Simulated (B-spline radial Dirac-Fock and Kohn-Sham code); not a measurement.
# Md²⁰⁺: scattering cross sections and density moments

System: the Md²⁰⁺ ion in the configuration [Xe] 4f14 5d10 5f1 6s2.

Model: Dirac-Fock orbitals of the configuration average with a finite nucleus. Program: a radial finite-basis atomic code.

```
Sum of ⟨r⟩                          : 26.60 bohr
Sum of ⟨r²⟩                         : 14.97 bohr²
Sum of ⟨1/r⟩                        : 921.91 per bohr
Langevin diamagnetic susceptibility : -11.9 × 10⁻⁶ cm³/mol
Lamb shielding (α²/3)Σ⟨1/r⟩         : 16360 ppm
```

Coherent scattering is the Thomson cross section weighted by f₀², without anomalous dispersion; incoherent scattering is Klein-Nishina weighted by S. The Lamb formula is the non-relativistic shielding expression. Electron correlation is left out.

```
hν (keV)  coherent (b)  incoherent (b)  incoherent per electron (b)
       2          4216          0.8402                       0.0104
       5          3593           3.857                       0.0476
      10          2457           9.088                        0.112
      20          1273           17.15                        0.212
      50         376.6           27.56                        0.340
     200         38.47           29.24                        0.361
     500         7.285           22.48                        0.278
    1000         1.954           16.82                        0.208
```

Incoherent scattering overtakes coherent scattering between 200 and 500 keV.

Values without a named source are computed, but for edge energies of neutral atoms, which are taken from tables.
